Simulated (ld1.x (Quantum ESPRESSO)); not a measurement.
## Plane-wave convergence, PAW potential for manganese

| Property | Result |
| --- | --- |
| Element | Mn |
| Generator | ld1.x (Quantum ESPRESSO) 7.5 |
| Type | PAW |
| Functional | LDA (PZ) |
| Relativity | scalar-relativistic |
| Frozen core | [Ar] |
| Valence charge | 7 |
| Reference configuration | 3d6 4s1 4p0 |
| Partial waves | 4s (bound): rcut 2.00, rcutus 2.30 bohr; 4s channel at 0.6 Ry: rcut 2.00, rcutus 2.30 bohr; 4p (bound, empty): rcut 2.90, rcutus 3.75 bohr; 4p channel at 2.45 Ry: rcut 2.90, rcutus 3.75 bohr; 3d (bound): rcut 1.45, rcutus 2.00 bohr; 3d channel at 2.4 Ry: rcut 1.45, rcutus 2.00 bohr |
| Local potential | all-electron potential smoothed inside 2.45 bohr (lloc = -1) |
| Core correction | Bessel-smoothed model core inside 1.00 bohr |
| Augmentation charge | PSQ, inside the norm-conserving radii |

The pseudo-atom Hamiltonian at the reference potential is diagonalised in spherical Bessel functions j_l(qr) that vanish at 20 bohr, with q² up to the cutoff. All-electron valence levels (Ry): 4s -0.3190, 4p -0.0752, 3d -0.2652.

How do the lowest levels (Ry) of each channel move with the cutoff, and are there ghosts?

```tsv
cutoff (Ry)	s #1	s #2	p #1	p #2	d #1	d #2	f #1	Σ f·Δε (mRy)
8	-0.3189	0.0089	-0.0752	0.0510	0.0570	0.1393	0.1095	1933.1
10	-0.3189	0.0089	-0.0752	0.0510	0.0562	0.1353	0.1095	1928.3
12	-0.3189	0.0089	-0.0752	0.0510	0.0450	0.0911	0.1095	1861.3
15	-0.3190	0.0089	-0.0752	0.0510	-0.1166	0.0614	0.1095	891.4
18	-0.3190	0.0089	-0.0752	0.0510	-0.2375	0.0601	0.1095	166.2
21	-0.3190	0.0089	-0.0752	0.0510	-0.2580	0.0600	0.1095	43.2
30	-0.3190	0.0089	-0.0752	0.0510	-0.2648	0.0600	0.1095	2.4
35	-0.3190	0.0089	-0.0752	0.0510	-0.2648	0.0600	0.1095	2.0
40	-0.3190	0.0089	-0.0752	0.0510	-0.2651	0.0600	0.1095	0.8
45	-0.3190	0.0089	-0.0752	0.0510	-0.2651	0.0600	0.1095	0.4
50	-0.3190	0.0089	-0.0752	0.0510	-0.2651	0.0600	0.1095	0.2
400	-0.3190	0.0089	-0.0752	0.0510	-0.2652	0.0600	0.1095	0.0
```

Result: no extra level below or beside the all-electron valence levels (s, p, d, f tested); 10 mRy is reached at 25 Ry and 1 mRy at 40 Ry.

Its largest configuration-test error is -466 meV.

The run behind this needed 2.2 s on one thread (processor not recorded).
